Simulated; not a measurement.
C4H5NSi, SMILES N#CC1=CC[SiH2]1.

Geometry optimised at ωB97X-D3(BJ)/def2-SVP. The structure was generated by enumeration, and PubChem lists no compound with its InChIKey, so it may never have been made.

Two levels are set side by side: PBE/def2-TZVPD and CAM-B3LYP/def2-TZVPD. Energy differences of separate SCF runs at the same geometry; the states with an electron removed or added have multiplicity 2 and 2. Differences are taken from unrounded values.

```tsv
quantity	CAM-B3LYP
vertical ionisation energy (eV)	10.12
vertical singlet–triplet gap (eV)	3.72
```

**Question.** What does PBE give, and how far is it from CAM-B3LYP? (The exact figures need the calculation; the answer reports its results.)

**Answer.** 
```tsv
quantity	PBE	PBE minus CAM-B3LYP
vertical ionisation energy (eV)	9.88	-0.24
vertical singlet–triplet gap (eV)	3.66	-0.05
```
